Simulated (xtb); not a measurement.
C3H8N, charge -1, singlet, geometry from GFN2-xTB (a state made from the parent by changing its charge). Base run: GFN2-xTB run with xtb.

Geometry (Å):
```xyz
12

C      1.4966     0.6574     0.2621
C      0.6102    -0.5856    -0.1488
N     -0.6445    -0.3323    -0.6993
C     -1.5677     0.1102     0.2561
H      2.4779     0.3396     0.6266
H      1.6297     1.3095    -0.5998
H      0.9977     1.2207     1.0484
H      1.2094    -1.1515    -0.8869
H      0.5813    -1.2269     0.8028
H     -1.4179     1.1646     0.6719
H     -1.6232    -0.5351     1.1968
H     -2.5781     0.1135    -0.1816
```
Charge -1, spin multiplicity 1.
All else is at xtb's defaults.
Base energy -13.53498 Eh.

The base run was repeated with changes; each row names its change, and settings that it needs were set with it.

```csv
change,ΔE vs base (kJ/mol),HOMO-LUMO gap (eV),SCF cycles
base,0.00,8.64,9
file = coord,0.00,8.64,9
alpb = chcl3,(withheld),(withheld),10
etemp = 1000,0.00,8.64,9
```

Q: Some entries are withheld; supply them.

A: 
- alpb = chcl3, ΔE vs base (kJ/mol): -246.6
- alpb = chcl3, HOMO-LUMO gap (eV): 9.07

ALPB and GBSA are two models with their own fitted parameters for each solvent, which aren't always the measured dielectric constant.
